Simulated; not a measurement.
GaH2(CF3) (CH₂F₃Ga). Total charge 0; triplet. Geometry r2SCAN-D4/def2-SVP, that of the neutral singlet; atoms count from 1.

```tsv
atom	x (Å)	y (Å)	z (Å)
Ga1	0.981	0.130	-0.619
H2	1.769	-1.166	-0.969
H3	1.345	1.568	-1.092
C4	-0.690	-0.086	0.484
F5	-0.643	-1.116	1.358
F6	-1.730	-0.339	-0.360
F7	-1.032	1.009	1.198
```

At PBE0-D4/def2-TZVP a singlet of charge 0 lies 4.68 eV below the triplet at the same geometry.

Q: Estimate the Mulliken populations from the PBE0/def2-TZVP orbitals of the program.

A: 
```csv
atom,charge (e),spin (α − β)
Ga1,-0.18,1.14
H2,0.01,0.06
H3,0.01,0.06
C4,0.44,0.47
F5,-0.09,0.09
F6,-0.09,0.10
F7,-0.09,0.08
```
Mulliken values and Mayer orders depend strongly on the basis.

Q: Where does the spin sit?

A: Summed by element: Ga 1.14, H 0.12, C 0.47, F 0.27, of 2 unpaired in all. Largest on single atoms: Ga1 1.14, C4 0.47, F6 0.10.

Q: And the Mayer bond orders between bonded heavy atoms (over 0.3)?

A: Ga1–C4 0.67 (2.01 Å); C4–F5 1.16 (1.35 Å); C4–F6 1.14 (1.36 Å); C4–F7 1.16 (1.35 Å).
